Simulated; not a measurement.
Reactions of BrHZn (`[ZnH][Br]`).

Gas-phase electronic energies from the program, PBE0-D4/def2-TZVP geometries. CCSD(T)/CBS is the MP2 limit (def2-TZVPP, def2-QZVPP) plus CCSD(T) − MP2 in def2-TZVPP, frozen cores. This one scheme is used for every species. DFT in def2-TZVPP. For Br, Ga outer-core shells are correlated without core-valence functions, which leaves a few kJ/mol of doubt a bond. Scalar relativity is left out up to krypton. One conformer a species, not always the lowest.

```
                                                                      reaction  CCSD(T)/CBS(def2) (eV)
                     `[ZnH][Br]` + `CN(C)[Si]O` → `C[N](C)[Zn][Br]` + `O[SiH]`                    1.29
                                     `[ZnH][Br]` + CH₃NH₂ → `C[NH][ZnH]` + HBr                    1.53
`[ZnH][Br]` + `N[Si@H](Cl)O[Si@@H](N)O` → `[Cl][Zn][Br]` + `N[SiH2]O[SiH](N)O`                   -0.16
            `[ZnH][Br]` + `F[CH2][GaH][SH]` → `[F][Zn][Br]` + `[CH3][GaH][SH]`                       ?
                   `[ZnH][Br]` + `BSC(F)[SiH3]` → `B[S][ZnH]` + `FC([SiH3])Br`                    0.77
                                       `[ZnH][Br]` + CH₃OH → `C[O][ZnH]` + HBr                    1.25
                                    `[ZnH][Br]` + `CNC` → `C[N](C)[ZnH]` + HBr                       ?
```

**Question.** Fill in the missing values. (Best estimate.)

**Answer.** Computed: `[ZnH][Br]` + `F[CH2][GaH][SH]` → `[F][Zn][Br]` + `[CH3][GaH][SH]`: -1.88 eV; `[ZnH][Br]` + `CNC` → `C[N](C)[ZnH]` + HBr: +1.56 eV.

Largest T1 diagnostic: 0.017, for `B[S][ZnH]`.

Wall times of runs on species here (2 to 14 atoms): PBE0-D4/def2-TZVPP single point (20 runs), 0.3 to 9 s each on 2 to 4 threads, plus one NVIDIA H100 GPU for 3 of the runs; PBE0-D4/def2-TZVP vibrational analysis (15 runs), 3.5 s to 6.3 min each on 2 to 4 threads, plus one NVIDIA H100 GPU for one of the runs. They ran on various AMD EPYC, Arm Neoverse and Intel Xeon processors (where recorded). Some hosts and some GPUs were shared, and the program was a development build.
